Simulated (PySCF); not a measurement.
# Telling isomers of C₄H₃BrO apart by NMR

[PySCF 2.14: couplings computed with B3LYP/pcJ-1 (pcSseg-1 on Br); coordinates at the PBE0-D3(BJ)/def2-SVP level; GIAO PBE0/pcSseg-1 shieldings; isolated molecule; single conformer; non-relativistic; rapidly exchanging positions averaged]

δ = σ(ref) − σ, references computed at the same level: ¹H and ¹³C vs TMS. Multiplet labels drop J under 1 Hz and among equivalent protons, and merge close values. Unscaled 3J(H,H) run several per cent high. Shifts are as computed. Against solution values, carbons near 30 ppm lie about +2 ppm off and those near 130 ppm about +5 ppm; carbons on Br a further +13 ppm (rms about the fit 1.9 ppm; single classes can miss by 10 ppm). Of 1328 compounds with measured shifts, 309 miss one by over three times the rms of a fit or turn the order of signals round; such compounds aren't used in these exercises. Signals without a measured value on file couldn't be tested in this way; 1H shifts scatter by 0.2 ppm about their fit, and single ones miss by 0.5 ppm. Spin–orbit coupling, which shields carbons bonded to Br, is absent.

Tabulate the signals of `Brc1ccco1`, `Brc1ccoc1` and their relative energies.

Results:


```tsv
SMILES	carbon types	δC	δH	E rel. (kcal/mol)
Brc1ccco1	1×C 3×CH	147.9, 142.6, 118.4, 118.2	7.41 (d, 1H), 6.62 (dd, 1H), 6.53 (d, 1H)	0.6
Brc1ccoc1	1×C 3×CH	146.6, 146.0, 120.8, 120.3	7.40 (d, 1H), 7.38 (dd, 1H), 6.57 (d, 1H)	0.0
```

Energies are electronic energies at PBE0/pcSseg-1 on these geometries, without zero-point or thermal terms, each for the one conformer computed, which needn't be the lowest.

Run times: 4 timed runs behind this (inputs of 9 atoms) took 13 to 64 s of wall time each, on one thread (processor not recorded).
